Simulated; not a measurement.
One geometry of CH3F3SZr⁺, that is Zr(SMe)F3 with one electron fewer, several levels of theory.

```yaml
crystal:
  periodic: [false, false, false]
  atoms:
    - {symbol: Zr, position_ang: [-0.306641, 0.846727, -1.204286]}
    - {symbol: S, position_ang: [-0.799627, 0.739116, 1.169594]}
    - {symbol: C, position_ang: [0.234861, -0.788029, 1.321245]}
    - {symbol: H, position_ang: [-0.409351, -1.636719, 1.616105]}
    - {symbol: H, position_ang: [1.009919, -0.615925, 2.090560]}
    - {symbol: H, position_ang: [0.762137, -1.071110, 0.382346]}
    - {symbol: F, position_ang: [1.594255, 0.932578, -1.418559]}
    - {symbol: F, position_ang: [-1.177949, 2.374405, -1.943971]}
    - {symbol: F, position_ang: [-0.907615, -0.781043, -2.013045]}
basis:
  gaussian: {orbitals: def2-SVP, initial_orbitals: start.molden}
total_charge: 1
magnetization: {spin_polarized: true, initial_magnetization: 1}
correlation: {method: ccsd_t}
scf: {omitted_lower_state_checks: [starts, cluster_reference]}
output: {orbitals: {seedname: orbitals}}
```

The file start.molden holds the orbitals of an earlier run on this structure, at another level or in another basis.

```sh
$ dft run in.yaml --threads 2 --pin off --events-out ev --progress --plain --max-ram 32768MiB --backend cuda --devices 0, --max-vram 18GiB
```

Shortened log:

```
Functional definition: HF
1170 factors; integrals over basis functions are off by at most 1.1e-3 eV
mean field evaluation 1: about -21265.4521 eV, gradient 1.8e1 eV
mean field evaluation 2: about -21266.9822 eV, gradient 1.7e0 eV
mean field evaluation 4: about -21267.2042 eV, gradient 8.0e-1 eV
mean field evaluation 8: about -21267.2065 eV, gradient 1.4e-4 eV
mean field -21267.20651191 eV, -781.5554238825 hartree, gradient 2.8e-6 eV, S^2 0.760212; 0 other end points of the search recorded, 0 dependent functions left out
9 core orbitals not correlated: weight in the atoms' cores, before any rotation towards them, 1.000 or more for the frozen orbitals, at most 0.000 for the correlated occupied ones
reference -21267.20651191 eV, -781.5554238825 hartree; 23, 22 occupied and 88, 89 virtual orbitals, 1170 factors
second order -28.86136417 eV of doubles, -0.00000000 eV of singles
cycle   1  -28.43966410 eV  change    4.2e-1 eV  update   2.0e-1
cycle   2  -29.30605773 eV  change   -8.7e-1 eV  update   9.1e-2
cycle   3  -29.56977705 eV  change   -2.6e-1 eV  update   3.8e-2
cycle   4  -29.58578737 eV  change   -1.6e-2 eV  update   1.1e-2
cycle   5  -29.57158814 eV  change    1.4e-2 eV  update   4.7e-3
cycle   6  -29.57008107 eV  change    1.5e-3 eV  update   1.9e-3
cycle   7  -29.57108589 eV  change   -1.0e-3 eV  update   1.1e-3
cycle   8  -29.57119253 eV  change   -1.1e-4 eV  update   3.8e-4
cycle   9  -29.57129034 eV  change   -9.8e-5 eV  update   1.8e-4
cycle  10  -29.57139814 eV  change   -1.1e-4 eV  update   6.9e-5
cycle  11  -29.57132396 eV  change    7.4e-5 eV  update   4.2e-5
cycle  12  -29.57131647 eV  change    7.5e-6 eV  update   3.1e-5
perturbative correction -0.86359669 eV, -0.0317365929 hartree
Total energy: -21297.64142507 eV, -782.6738863116 hartree
Checks for a lower state left out: starts, cluster_reference
```

It took 13 s on 2 threads of AMD EPYC 7R13 on a shared host and a share (18 GiB) of an NVIDIA H100 80GB HBM3, peak host memory 0.81 GiB.

As the first input, with `gaussian: {orbitals: def2-TZVP, initial_orbitals: start.molden}`, `hamiltonian: {xc: pbe, dispersion: d4}`, `scf: {omitted_lower_state_checks: [starts]}` and without the key `correlation` (abridged; 5.5 s, on the CPU threads alone):

```
Functional definition: PBE
mean field -21342.31644543 eV, -784.3156630277 hartree, gradient 2.4e-5 eV, S^2 0.753602
Total energy: -21342.51278875 eV, -784.3228785116 hartree
Checks for a lower state left out: starts
```

First input, but with `gaussian: {orbitals: def2-TZVP}`, `hamiltonian: {xc: pbe0, dispersion: d4}`, `scf: {omitted_lower_state_checks: [starts]}` and without the key `correlation` (abridged; 10 s, on the CPU threads alone):

```
Functional definition: PBE0
mean field evaluation 16: about -21342.1644 eV, gradient 7.1e-4 eV
mean field -21342.16437683 eV, -784.3100746100 hartree, gradient 4.5e-5 eV, S^2 0.755371
Total energy: -21342.33274850 eV, -784.3162621545 hartree
Checks for a lower state left out: starts
```

As the first input, with `gaussian: {orbitals: def2-TZVP, initial_orbitals: start.molden}`, `hamiltonian: {xc: {name: r2SCANh}, dispersion: d4}`, `scf: {omitted_lower_state_checks: [starts]}` and without the key `correlation` (abridged; 15 s, on the CPU threads alone):

```
Functional definition: r2SCANh
mean field -21350.51724249 eV, -784.6170367610 hartree, gradient 1.9e-5 eV, S^2 0.757733
Total energy: -21350.56829905 eV, -784.6189130551 hartree
Checks for a lower state left out: starts
```

Geometry: PBE-D4/def2-SVP, that of the neutral singlet.

In the def2 sets Zr takes a core potential; there is no spin–orbit coupling. Correlated methods freeze 9 core orbitals; core or outer-core shells of Zr are correlated, in sets that lack core-valence functions.
